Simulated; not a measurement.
Consider the redistribution: `C[Se][SiH2]O` + `[BH2][Zn][SiH3]` → `O[SiH2][Zn][SiH3]` + `B[Se]C`.

Program: an electronic-structure code. Geometries: PBE0-D4/def2-TZVP. ΔE: electronic, gas phase. CBS: MP2 limit from def2 TZ/QZ plus the TZ coupled-cluster correction, frozen cores. DFT in def2-TZVPP. B3LYP here is the variant with VWN-RPA as its local correlation; programs differ in this. For Se outer-core shells are correlated without core-valence functions, which leaves a few kJ/mol of doubt a bond. Scalar relativity is left out up to krypton. One conformer a species, not always the lowest.

(1) Is it downhill or uphill in electronic energy at CCSD(T)/CBS, and by how much? (Best estimate.)

(2) What do these levels give: PBE-D4, B3LYP-D4, B3LYP, CCSD/def2-TZVPP, SCS-MP2/def2-QZVPP, MP2/CBS(def2)? (An estimate is asked.)

Largest T1 diagnostic among the species: 0.014.

Answers

(1) Computed: Downhill: ΔE = -15.9 kcal/mol.

(2) Computed: PBE-D4 -19.5, B3LYP-D4 -16.9, B3LYP -17.8, CCSD/def2-TZVPP -15.4, SCS-MP2/def2-QZVPP -14.8, MP2/CBS(def2) -15.2 kcal/mol.

In def2-TZVPP, CCSD(T) changes the Hartree–Fock value by −3.1 kcal/mol (the triples alone add −0.8 kcal/mol) and MP2 changes it by −2.4 kcal/mol. The D4 term adds +0.9 kcal/mol with B3LYP and +0.5 kcal/mol with PBE0; it sums over pairs of atoms, weighted by their polarisabilities, and B3LYP, whose exchange is more repulsive, gets the larger term. From PBE to PBE0 (25 % exact exchange), in def2-TZVPP and without D4, ΔE moves by +1.9 kcal/mol.

Wall-clock times of runs on species here (8 to 10 atoms): PBE-D4/def2-TZVPP single point (4 runs), 2 to 3 s each on 2 to 4 threads; PBE0-D4/def2-TZVP vibrational analysis (2 runs), 1.9 to 3.3 min each on 2 threads. They ran on various Arm Neoverse and Intel Xeon processors (where recorded). Some hosts were shared with other jobs. The program was a development build.
